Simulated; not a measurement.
A set of 12 reactions (ligand exchange), with CCSD(T)/CBS values in kJ/mol:

```csv
reaction,ΔE
`O[C](F)(F)[GeH3]` + `O[SiH](Cl)Cl` → `Cl[SiH](Cl)[O][GeH3]` + `OC(F)F`,-94.5
`C[Si](F)(F)[GeH3]` + `NC1=C[SiH2]1` → `[GeH3][NH]C1=C[SiH2]1` + `C[SiH](F)F`,-7.2
`C=C([SiH3])OC` + `NBS` → `[SiH3]NBS` + `C=COC`,-49.9
`[NH2][SnH]([F])[O][SiH3]` + `N[SiH2][SeH]` → `[SiH3]N[SiH2][SeH]` + `[NH2][SnH]([OH])[F]`,48.6
`C[SiH2]C1=C[SiH2]1` + `[SiH3]S` → `C[SiH2]S[SiH3]` + `C1=C[SiH2]1`,-45.3
`[SiH3]C[NH][AlH][SH]` + `NCF` → `FC[NH][AlH][SH]` + `NC[SiH3]`,5.8
`[SiH3]C1=CC1` + `CC(C)S` → `CC(C)S[SiH3]` + `C1=CC1`,-30.3
`[SH][AlH][Br]` + `CNC` → `C[N](C)[AlH][SH]` + HBr,77.0
`[CH3][AlH][S]CF` + H₂Te → `[CH3][AlH][TeH]` + `FCS`,-12.9
`C=C[Si](N)(F)O[SiH3]` + `[NH2][Al]([NH2])[F]` → `[NH2][Al]([F])[NH][SiH3]` + `C=C[Si](N)(O)F`,46.5
`CS[SiH](O)O` + `O[SiH](F)S` → `O[SiH](O)S[SiH](O)F` + CH₃SH,-13.7
`[CH3][SnH]([NH2])[F]` + CH₃OH → `C[O][SnH]([NH2])[F]` + CH₄,-42.0
```

Calculated with an electronic-structure code (gas phase, PBE0-D4/def2-TZVP geometries, no zero-point term in ΔE). CCSD(T)/CBS adds triple-zeta CCSD(T) − MP2 to the extrapolated MP2 energy (def2 sets, frozen cores). This one scheme is used for every species. DFT in def2-TZVPP. Elements past krypton have def2 core potentials. For Br, Ge, Se, Sn, Te outer-core shells are correlated without core-valence functions, which leaves a few kJ/mol of doubt a bond. Scalar relativity is left out up to krypton. Each species was taken in one conformer, which may not be the lowest.

Q: Give the mean, mean absolute and largest difference (level minus CCSD(T)/CBS, kJ/mol) for: PBE-D4, PBE0-D4, ωB97M-V, r2SCAN, PBE0, HF/def2-TZVPP, MP2/def2-TZVPP, SCS-MP2/def2-TZVPP, CCSD/def2-TZVPP, HF/def2-QZVPP, MP2/def2-QZVPP, SCS-MP2/def2-QZVPP, HF/CBS(def2), CCSD/CBS(def2). (An estimate is asked.)

A: The calculation gave: 
```
             level  mean  mean absolute  largest
            PBE-D4   2.3            6.1     20.4
           PBE0-D4   1.5            4.2     15.4
           ωB97M-V   0.8            1.8      5.4
            r2SCAN   1.4            3.1     11.3
              PBE0   2.6            4.8     16.4
     HF/def2-TZVPP   0.0           10.4    -29.0
    MP2/def2-TZVPP  -2.3            2.7    -10.5
SCS-MP2/def2-TZVPP  -2.1            3.7    -13.2
   CCSD/def2-TZVPP  -0.2            2.8     -7.7
     HF/def2-QZVPP  -0.1           11.0    -30.3
    MP2/def2-QZVPP  -1.9            2.1     -8.5
SCS-MP2/def2-QZVPP  -1.7            3.2    -11.4
      HF/CBS(def2)  -0.1           11.0    -30.5
    CCSD/CBS(def2)   0.5            1.6      3.2
```

The largest T1 diagnostic in the set is 0.014, for `C[O][SnH]([NH2])[F]` (customary mark 0.02).

CCSD(T)/CBS is a level of theory with its own doubt, and the functionals carry their triple-zeta basis error, so these figures describe this set and don't rank the functionals.

Wall times of runs on species here (2 to 15 atoms): PBE-D4/def2-TZVPP single point (48 runs), 0.3 to 14 s each on 2 to 4 threads, plus one NVIDIA H100 GPU for 4 of the runs; B97M-V/def2-TZVPP single point (34 runs), 0.8 to 14 s each on 2 to 4 threads, plus one NVIDIA H100 GPU for one of the runs; wB97M-V/def2-TZVPP single point (48 runs), 0.9 to 21 s each on 2 to 4 threads, plus one NVIDIA H100 GPU for 4 of the runs; MP2/def2-QZVPP single point (40 runs), 3.8 to 37 s each on 2 to 4 threads, plus one NVIDIA H100 GPU for 6 of the runs; PBE0-D4/def2-TZVP relaxation (48 runs), 0.85 s to 2.5 min each on 2 to 4 threads, plus one NVIDIA H100 GPU for 6 of the runs; PBE0-D4/def2-TZVP vibrational analysis (32 runs), 1.5 s to 4 min each on 2 to 4 threads. They ran on various AMD EPYC, Arm Neoverse and Intel Xeon processors (where recorded). Some hosts and some GPUs were shared with other jobs. The program was a development build.
